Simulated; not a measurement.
Reaction: SnH2Cl2 (SMILES [SnH2]([Cl])[Cl]) → SnH2Cl (SMILES [Cl][SnH2], doublet) + Cl (doublet) (the Cl-Sn bond breaks)
Each species at its own B3LYP-D3(BJ)/def2-TZVP minimum.

Total energies in hartree. Open shells are spin-unrestricted; no spin-orbit coupling. Cores are frozen in correlated methods (noble-gas shells, and filled d and f shells in the p block). Past Kr the def2 sets carry scalar-relativistic core potentials. Spin-orbit terms, left out, reach several kcal/mol for Br and I, and more for heavier atoms.

| species | HF/def2-TZVPP | CCSD(T)/def2-TZVPP | HF/def2-QZVPP | CCSD(T)/def2-QZVPP | CCSD(T)/def2-SVP | CCSDT(Q)/def2-SVP |
|---|---|---|---|---|---|---|
| 1: SnH2Cl2 (SMILES [SnH2]([Cl])[Cl]) | -1133.62614 | -1134.17562 | -1133.65446 | -1134.25313 | -1133.69036 | -1133.69192 |
| 2: SnH2Cl (SMILES [SnH2][Cl], doublet) | -674.04102 | -674.36654 | -674.05603 | -674.40879 | -674.10967 | -674.11088 |
| 3: Cl (doublet) | -459.47685 | -459.66464 | -459.48954 | -459.69535 | -459.44599 | -459.44629 |

Question: Work out the bond dissociation energy (electronic) in kJ/mol: take Hartree-Fock from def2-QZVPP, extrapolate the CCSD(T) correlation energy as X^-3 (X = 3, 4), and add CCSDT(Q) - CCSD(T) in def2-SVP. 1 hartree = 2625.5 kJ/mol.

Answer: 
Species 1: correlation (64·(-0.59867) - 27·(-0.54948))/37 = -0.63457; step -0.00156; E1 = -1133.65446 + (-0.63457) + (-0.00156) = -1134.29059
Species 2: correlation (64·(-0.35276) - 27·(-0.32552))/37 = -0.37264; step -0.00121; E2 = -674.05603 + (-0.37264) + (-0.00121) = -674.42988
Species 3: correlation (64·(-0.20581) - 27·(-0.18779))/37 = -0.21896; step -0.00030; E3 = -459.48954 + (-0.21896) + (-0.00030) = -459.70880
-1·E1 +1·E2 +1·E3 = 0.15191 hartree = 398.8 kJ/mol.
